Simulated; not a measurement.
A set of 12 reactions (hydrogenolysis), with CCSD(T)/CBS values in kJ/mol:

| reaction | ΔE |
| --- | --- |
| `CCB(N)O` + H₂ → `NBO` + `CC` | -32.1 |
| `N=C(Cl)[SeH]` + H₂ → `N=C[SeH]` + HCl | -69.2 |
| `C[CH](C)[SnH3]` + H₂ → `[SnH4]` + `CCC` | -41.2 |
| `[CH3][GeH2][C]#N` + H₂ → `[CH3][GeH3]` + `C#N` | 13.1 |
| `CB(C)BN` + H₂ → `BN` + `CBC` | -48.2 |
| `FB(S)Cl` + H₂ → `FBS` + HCl | 59.2 |
| `CC(C)CCCl` + H₂ → `CCl` + `CC(C)C` | -49.2 |
| `O=COC[SiH2]Cl` + H₂ → `C=O` + `OC[SiH2]Cl` | 27.3 |
| `[AlH2][SiH2][GeH3]` + H₂ → `[SiH3][GeH3]` + `[AlH3]` | -3.3 |
| `[CH3][AlH][GeH3]` + H₂ → `[CH3][AlH2]` + GeH₄ | 13.1 |
| `C=C=C(N)[SiH3]` + H₂ → `C=C=C[SiH3]` + NH₃ | -90.9 |
| `[OH][AlH][CH2]F` + H₂ → `[CH3][AlH][OH]` + H–F | -144.8 |

Calculated with an electronic-structure code (gas phase, PBE0-D4/def2-TZVP geometries, no zero-point term in ΔE). CCSD(T)/CBS adds triple-zeta CCSD(T) − MP2 to the extrapolated MP2 energy (def2 sets, frozen cores). This one scheme is used for every species. DFT in def2-TZVPP. B3LYP here is the variant with VWN-RPA as its local correlation; programs differ in this. Elements past krypton have def2 core potentials. For Ge, Se, Sn outer-core shells are correlated without core-valence functions, which leaves a few kJ/mol of doubt a bond. Scalar relativity is left out up to krypton. Each species was taken in one conformer, which may not be the lowest.

Task: Give the mean, mean absolute and largest difference (level minus CCSD(T)/CBS, kJ/mol) for: PBE-D4, r2SCAN-D4, PBE0-D4, ωB97X-V, B2PLYP, r2SCAN, PBE0, B3LYP, MP2/def2-TZVPP, SCS-MP2/def2-TZVPP, CCSD(T)/def2-TZVPP, HF/CBS(def2), MP2/CBS(def2), CCSD/CBS(def2). (Estimate.)

Result: The calculation gave: 
| level | mean | mean absolute | largest |
| --- | --- | --- | --- |
| PBE-D4 | 7.5 | 8.7 | 15.0 |
| r2SCAN-D4 | 4.8 | 6.9 | 18.1 |
| PBE0-D4 | 1.8 | 5.2 | -12.6 |
| ωB97X-V | -1.0 | 5.4 | -14.6 |
| B2PLYP | -4.7 | 6.5 | -16.6 |
| r2SCAN | 3.3 | 6.6 | 16.3 |
| PBE0 | -3.2 | 5.3 | -20.9 |
| B3LYP | -8.5 | 10.8 | -26.5 |
| MP2/def2-TZVPP | 2.7 | 4.7 | 8.4 |
| SCS-MP2/def2-TZVPP | -2.6 | 3.9 | -9.9 |
| CCSD(T)/def2-TZVPP | -1.5 | 2.3 | -7.3 |
| HF/CBS(def2) | -24.2 | 25.3 | -45.9 |
| MP2/CBS(def2) | 4.2 | 5.5 | 11.2 |
| CCSD/CBS(def2) | -5.3 | 5.3 | -8.2 |

The largest T1 diagnostic in the set is 0.015, for `C=O` (customary mark 0.02).

CCSD(T)/CBS is a level of theory with its own doubt, and the functionals carry their triple-zeta basis error, so these figures describe this set and don't rank the functionals.

Wall times of runs on species here (2 to 17 atoms): PBE-D4/def2-TZVPP single point (36 runs), 0.1 to 20 s each on 2 to 4 threads, plus one NVIDIA H100 GPU for one of the runs; r2SCAN-D4/def2-TZVPP single point (36 runs), 0.2 to 21 s each on 2 to 4 threads, plus one NVIDIA H100 GPU for one of the runs; PBE0-D4/def2-TZVP relaxation (36 runs), 0.15 to 96 s each on 2 to 4 threads, plus one NVIDIA H100 GPU for one of the runs; PBE0-D4/def2-TZVP vibrational analysis (34 runs), 0.15 s to 4.7 min each on 2 to 4 threads. They ran on various AMD EPYC, Arm Neoverse and Intel Xeon processors (where recorded). Some hosts and some GPUs were shared, so the times are rough. The program was a development build.
